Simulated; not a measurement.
`COc1ccc(-c2ccc(C#Cc3ccc(C#Cc4ccc(C#Cc5ccc(C#Cc6ccc(C(F)=C(F)F)cc6)cc5)cc4)cc3)cc2)cc1`, relaxed as a singlet with RKS r2SCAN-D4/def2-SVP, starting from the GFN2-xTB geometry. Force threshold 0.03 eV/Å.

Single mean-field runs in def2-SVP are fitted with def2-universal-jkfit.

Start:

```xyz
78

C   -14.086   11.494   -5.173
O   -13.804   11.031   -3.876
C   -12.739   10.199   -3.702
C   -12.488    9.801   -2.387
C   -11.429    8.970   -2.098
C   -10.600    8.491   -3.113
C    -9.475    7.600   -2.802
C    -8.606    7.897   -1.753
C    -7.547    7.064   -1.456
C    -7.344    5.899   -2.198
C    -6.269    5.039   -1.891
C    -5.347    4.303   -1.629
C    -4.273    3.442   -1.319
C    -2.955    3.866   -1.503
C    -1.907    3.024   -1.205
C    -2.156    1.743   -0.705
C    -1.083    0.882   -0.391
C    -0.166    0.145   -0.119
C     0.904   -0.716    0.203
C     1.080   -1.152    1.519
C     2.126   -1.990    1.836
C     3.011   -2.415    0.842
C     4.080   -3.274    1.169
C     4.994   -4.010    1.454
C     6.061   -4.868    1.790
C     7.158   -4.379    2.503
C     8.199   -5.218    2.833
C     8.160   -6.564    2.462
C     9.226   -7.424    2.803
C    10.138   -8.161    3.095
C    11.205   -9.019    3.436
C    12.326   -9.111    2.609
C    13.371   -9.941    2.947
C    13.326  -10.700    4.121
C    14.459  -11.558    4.445
F    15.310  -11.812    3.425
C    14.787  -12.110    5.616
F    15.852  -12.878    5.811
F    14.111  -11.965    6.750
C    12.196  -10.619    4.940
C    11.151   -9.787    4.602
C     7.063   -7.054    1.750
C     6.025   -6.213    1.415
C     2.833   -1.983   -0.474
C     1.792   -1.138   -0.790
C    -3.474    1.320   -0.516
C    -4.522    2.160   -0.824
C    -8.215    5.593   -3.245
C    -9.262    6.440   -3.544
C   -10.864    8.881   -4.420
C   -11.914    9.732   -4.718
H   -14.310   10.669   -5.857
H   -13.257   12.085   -5.577
H   -14.966   12.129   -5.077
H   -13.142   10.163   -1.611
H   -11.252    8.665   -1.077
H    -8.754    8.803   -1.184
H    -6.870    7.305   -0.649
H    -2.767    4.858   -1.887
H    -0.886    3.347   -1.349
H     0.392   -0.822    2.283
H     2.269   -2.328    2.853
H     7.182   -3.338    2.790
H     9.051   -4.844    3.383
H    12.368   -8.523    1.704
H    14.237  -10.002    2.306
H    12.127  -11.210    5.838
H    10.280   -9.722    5.237
H     7.039   -8.096    1.465
H     5.173   -6.584    0.865
H     3.521   -2.315   -1.237
H     1.650   -0.802   -1.806
H    -3.662    0.328   -0.131
H    -5.543    1.836   -0.683
H    -8.060    4.689   -3.815
H    -9.939    6.192   -4.349
H   -10.224    8.535   -5.219
H   -12.073   10.022   -5.745
```

```tsv
step	energy (eV)	largest force component (eV/Å)	SCF passes
1	-59293.4653	1.143	23
2	-59293.8186	0.500	22
3	-59293.8735	0.130	21
4	-59293.8802	0.082	21
5	-59293.8869	0.122	20
6	-59293.8920	0.077	20
7	-59293.8956	0.089	20
8	-59293.9003	0.124	20
9	-59293.9050	0.115	20
10	-59293.9113	0.208	20
11	-59293.9194	0.171	21
14	-59293.9540	0.139	20
17	-59293.9949	0.206	20
20	-59294.0153	0.063	20
23	-59294.0295	0.178	19
26	-59294.0440	0.107	20
29	-59294.0557	0.090	20
32	-59294.0657	0.113	20
35	-59294.0812	0.112	20
38	-59294.0964	0.126	20
41	-59294.1067	0.114	20
44	-59294.1156	0.057	20
47	-59294.1187	0.056	20
50 (rejected)	-59294.1197	0.061	20
51	-59294.1209	0.024	20
```

Force components are those of the run's own axes.

End:

Cartesian coordinates in Å:
```
C -14.164 11.669 -5.261
O -14.008 11.065 -3.995
C -12.932 10.268 -3.793
C -12.827 9.681 -2.519
C -11.757 8.850 -2.218
C -10.753 8.566 -3.169
C -9.619 7.679 -2.845
C -9.090 7.618 -1.539
C -8.023 6.784 -1.226
C -7.432 5.967 -2.217
C -6.346 5.111 -1.904
C -5.408 4.369 -1.632
C -4.328 3.509 -1.316
C -3.677 2.760 -2.326
C -2.621 1.916 -2.015
C -2.170 1.780 -0.680
C -1.095 0.915 -0.361
C -0.166 0.165 -0.082
C 0.905 -0.702 0.242
C 1.240 -0.965 1.593
C 2.287 -1.816 1.912
C 3.051 -2.439 0.895
C 4.122 -3.306 1.222
C 5.049 -4.055 1.508
C 6.121 -4.920 1.840
C 6.349 -5.305 3.184
C 7.398 -6.152 3.510
C 8.268 -6.648 2.508
C 9.341 -7.510 2.843
C 10.270 -8.255 3.133
C 11.344 -9.116 3.470
C 12.275 -9.536 2.493
C 13.327 -10.378 2.829
C 13.495 -10.839 4.153
C 14.619 -11.719 4.433
F 15.422 -12.002 3.388
C 14.979 -12.302 5.595
F 16.026 -13.082 5.717
F 14.334 -12.161 6.734
C 12.566 -10.421 5.132
C 11.516 -9.579 4.796
C 8.040 -6.262 1.165
C 6.989 -5.418 0.838
C 2.718 -2.174 -0.456
C 1.668 -1.326 -0.775
C -2.821 2.529 0.330
C -3.875 3.375 0.019
C -7.957 6.025 -3.529
C -9.025 6.861 -3.829
C -10.877 9.161 -4.437
C -11.945 10.003 -4.756
H -14.257 10.915 -6.063
H -13.320 12.342 -5.497
H -15.090 12.257 -5.211
H -13.611 9.889 -1.786
H -11.712 8.383 -1.230
H -9.507 8.262 -0.759
H -7.622 6.760 -0.210
H -4.018 2.856 -3.359
H -2.126 1.343 -2.802
H 0.657 -0.489 2.386
H 2.536 -2.014 2.958
H 5.685 -4.927 3.965
H 7.565 -6.445 4.550
H 12.160 -9.189 1.464
H 14.037 -10.691 2.061
H 12.664 -10.756 6.166
H 10.805 -9.263 5.564
H 8.705 -6.639 0.384
H 6.821 -5.126 -0.202
H 3.301 -2.649 -1.249
H 1.419 -1.129 -1.821
H -2.481 2.433 1.364
H -4.370 3.949 0.806
H -7.519 5.391 -4.305
H -9.432 6.861 -4.845
H -10.104 8.989 -5.191
H -11.990 10.453 -5.749
```

By distances, no bond broke or formed. The bond that changes most is C25–C26, from 1.40 to 1.42 Å (atoms count from 1).

The force fell under the threshold at step 25, but the optimiser went on and released 0.080 eV more. No frequencies were taken in this run, so the end may be a saddle point.

Hardware: 5 threads of AMD EPYC 7R13 on a shared host and a share (37 GiB) of an NVIDIA H100 80GB HBM3. Wall time 7.6 min, peak host memory 1.4 GiB.
